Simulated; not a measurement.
Ionisation ladder of hafnium, from Hf I to Hf XXII. Each ion is in the ground configuration listed by NIST, and IE = E(next ion) - E(this ion). Method: scalar-relativistic Kohn-Sham, BLYP, spin-polarised, spherical densities, finite nucleus; open shells are filled with parallel spins first (spin-orbit coupling, left out, can overturn this in heavy ions); Fermi nuclear charge, rms radius 5.347 fm; computed with a radial shooting solver on a logarithmic mesh with Libxc functionals.

\begin{tabular}{lrrrrrrrr}
species & configuration & IE, Delta-SCF (eV) & -e(HOMO) (eV) & HOMO & <r> HOMO (bohr) & IE, NIST (eV) & kind & error (eV) \\ \hline
Hf I & [Xe] 4f14 5d2 6s2 & 6.680 & 2.874 & 5d up & 2.47 & 6.825 & exp. & -0.145 \\
Hf II & [Xe] 4f14 5d1 6s2 & 15.341 & 10.818 & 5d up & 2.16 & 14.61 & theory & +0.731 \\
Hf III & [Xe] 4f14 5d2 & 22.228 & 17.201 & 5d up & 2.11 & 22.55 & theory & -0.322 \\
Hf IV & [Xe] 4f14 5d1 & 33.068 & 27.472 & 5d up & 1.95 & 33.37 & semi-emp. & -0.302 \\
Hf V & [Xe] 4f14 & 69.278 & 57.718 & 4f & 0.670 & 68.37 & semi-emp. & +0.908 \\
Hf VI & [Xe] 4f13 & 101.72 & 81.105 & 4f down & 0.645 & 98 & theory & +3.7 \\
Hf VII & [Kr] 4d10 4f13 5s2 5p5 & 118.48 & 100.02 & 4f down & 0.637 & 118 & theory & +0.5 \\
Hf VIII & [Kr] 4d10 4f13 5s2 5p4 & 135.60 & 119.61 & 4f down & 0.629 & 137 & theory & -1.4 \\
Hf IX & [Kr] 4d10 4f13 5s2 5p3 & 157.38 & 139.82 & 4f down & 0.622 & 157 & theory & +0.4 \\
Hf X & [Kr] 4d10 4f13 5s2 5p2 & 175.68 & 161.20 & 4f down & 0.617 & 187 & theory & -11.3 \\
Hf XI & [Kr] 4d10 4f12 5s2 5p2 & 198.21 & 188.77 & 5p up & 1.14 & 209 & theory & -10.8 \\
Hf XII & [Kr] 4d10 4f12 5s2 5p1 & 217.40 & 207.90 & 5p up & 1.12 & 230 & theory & -12.6 \\
Hf XIII & [Kr] 4d10 4f12 5s2 & 252.79 & 236.70 & 4f down & 0.591 & 270 & theory & -17.2 \\
Hf XIV & [Kr] 4d10 4f11 5s2 & 301.66 & 269.12 & 4f down & 0.576 & 310 & theory & -8.3 \\
Hf XV & [Kr] 4d10 4f11 5s1 & 327.24 & 294.73 & 4f down & 0.570 & 334 & theory & -6.8 \\
Hf XVI & [Kr] 4d10 4f11 & 339.02 & 321.48 & 4f down & 0.565 & 359 & theory & -20.0 \\
Hf XVII & [Kr] 4d10 4f10 & 374.98 & 356.80 & 4f down & 0.552 & 399 & theory & -24.0 \\
Hf XVIII & [Kr] 4d10 4f9 & 412.21 & 393.40 & 4f down & 0.540 & 440 & theory & -27.8 \\
Hf XIX & [Kr] 4d10 4f8 & 450.66 & 431.26 & 4f down & 0.529 & 481 & theory & -30.3 \\
Hf XX & [Kr] 4d10 4f7 & 500.38 & 479.98 & 4f up & 0.515 & 520 & theory & -19.6 \\
Hf XXI & [Kr] 4d10 4f6 & 542.01 & 521.04 & 4f up & 0.505 & 570 & theory & -28.0 \\
Hf XXII & [Kr] 4d10 4f5 & 584.79 & 563.26 & 4f up & 0.496 & 610 & theory & -25.2 \\
\end{tabular}

Reference values: NIST Atomic Spectra Database (exp. = measured, semi-emp. = semi-empirical, theory = theoretical value adopted there). The ionisation energy per charge of the ion left behind rises most, in proportion, at Hf V ([Xe] 4f14), from 8.267 to 13.856 eV. Against the entries that are not theoretical the mean signed error is -0.6 % and the largest -2.1 %. Open shells are spherical and high-spin; term and fine-structure splittings are not resolved. Spin-orbit splitting is averaged out at the scalar-relativistic level.

Cost: 23 timed runs behind this needed 0.26 to 0.44 s of wall time each (median 0.32 s), on one thread (processor not recorded).
